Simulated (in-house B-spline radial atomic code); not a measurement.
Orbital energies and mean radii along the 83-electron series, configuration [Xe] 4f14 5d10 5f3 6s2. The effective charge is n√(-2ε), a non-relativistic measure. Computed with a radial B-spline atomic code at the basis-set limit: Dirac-Hartree-Fock, average of the configuration, finite nuclei.

For ions that NIST doesn't list, the configuration is carried over from the isoelectronic series.

| ion | Z | energy of 5f7/2 (Eh) | mean radius of 5f7/2 (bohr) | energy of 5d3/2 (Eh) | mean radius of 5d3/2 (bohr) | effective charge of 5f7/2 |
| --- | --- | --- | --- | --- | --- | --- |
| Bh24+ | 107 | -21.475 | 0.67478 | -29.317 | 0.59478 | 32.768 |
| Hs25+ | 108 | ? | ? | ? | ? | ? |
| Mt26+ | 109 | -24.508 | 0.64251 | -32.879 | 0.57194 | 35.006 |
| Ds27+ | 110 | -26.088 | 0.62769 | -34.728 | 0.56118 | 36.116 |
| Rg28+ | 111 | -27.709 | 0.61363 | -36.621 | 0.55083 | 37.221 |
| Cn29+ | 112 | ? | ? | ? | ? | ? |
| Fl31+ | 114 | -32.817 | 0.57545 | -42.569 | 0.52198 | 40.508 |
| Mc32+ | 115 | -34.602 | 0.5639 | -44.642 | 0.51303 | 41.594 |
| Lv33+ | 116 | -36.427 | 0.55285 | -46.759 | 0.50438 | 42.677 |
| Ts34+ | 117 | ? | ? | ? | ? | ? |
| Og35+ | 118 | -40.199 | 0.53215 | -51.128 | 0.48793 | 44.832 |

Task: Fill in the row of Hs25+.

Result: energy of 5f7/2 (Eh): -22.971; mean radius of 5f7/2 (bohr): 0.65818; energy of 5d3/2 (Eh): -31.076; mean radius of 5d3/2 (bohr): 0.58313; effective charge of 5f7/2: 33.89.

Task: Fill in the row of Cn29+.

Result: energy of 5f7/2 (Eh): -29.37; mean radius of 5f7/2 (bohr): 0.60027; energy of 5d3/2 (Eh): -38.559; mean radius of 5d3/2 (bohr): 0.54086; effective charge of 5f7/2: 38.321.

Task: Fill in the row of Ts34+.

Result: energy of 5f7/2 (Eh): -38.293; mean radius of 5f7/2 (bohr): 0.54228; energy of 5d3/2 (Eh): -48.921; mean radius of 5d3/2 (bohr): 0.49602; effective charge of 5f7/2: 43.756.

Task: How does the screening of 5f7/2 change?

Result: Z less the effective charge goes from 74.23 at Z = 107 to 73.17 at Z = 118.

Cost: 11 timed runs behind this needed 1.1 to 2.2 s of wall time each (median 1.2 s), on one thread (processor not recorded).
